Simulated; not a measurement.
## One step, several reactants

1,3-hydrogen shift: in every member these bonds form or tighten: H–N; these break or loosen: C–H. Only the spectator groups change.

Gas-phase electronic energies, without zero-point energy, by CCSD(T) at an estimated basis limit (MP2 extrapolated from triple and quadruple zeta, plus CCSD(T) − MP2 in triple zeta); the program, def2-TZVPP and QZVPP, frozen cores, on PBE0-D4/def2-TZVP structures. Extrapolation: Hartree–Fock as exp(−7.88 √X), correlation as X^−2.97. All energies, in kcal/mol, count from the reactant; the end structure is reached by relaxing down from the saddle. Brackets give SMILES, or, where every atom is bracketed, only which atoms are joined. Steps whose reference was doubtful or whose search ended elsewhere are left out.

| reactants | products | saddle | end structure | saddle by PBE0-D4/TZ |
| --- | --- | --- | --- | --- |
| C₂H₅NS (CC(=N)S) | C₂H₅NS (C=C(N)S) | 66.34 | 7.68 | 62.25 |
| C₂H₇NSi (CC(=N)[SiH3]) | C₂H₇NSi (C=C(N)[SiH3]) | ? | 0.66 | 61.96 |
| C₃H₇N (CC(C)=N) | C₃H₇N (C=C(C)N) | 67.30 | 3.73 | 63.19 |
| C₄H₇N (C=CC(C)=N) | C₄H₇N (C=CC(=C)N) | 66.76 | 5.24 | 62.68 |
| C₃H₇NO (COC(C)=N) | C₃H₇NO (C=C(N)OC) | 69.35 | 13.62 | 65.10 |

**Question.** What is the height of the saddle for C₂H₇NSi (CC(=N)[SiH3])? (Judge from chemistry; the value comes from the calculation.)

**Answer.** The calculation gives: 65.33 kcal/mol relative to the reactant, the lowest of the series.

**Question.** How do the PBE0-D4 saddles lie against the coupled-cluster estimate?

**Answer.** All lower, by 3.37 to 4.25 kcal/mol.

The T1 diagnostic stays at or below 0.017. The restricted Hartree–Fock reference is unstable towards an unrestricted one at one or more of these structures.

For scale, one of the runs: CCSD(T)/def2-TZVPP, 253 basis functions (an equivalent command: `dft run in.yaml --threads 4`). Time: 2.6 min of wall clock on 4 CPU threads; the host was shared. Peak host memory: 5.9 GiB.
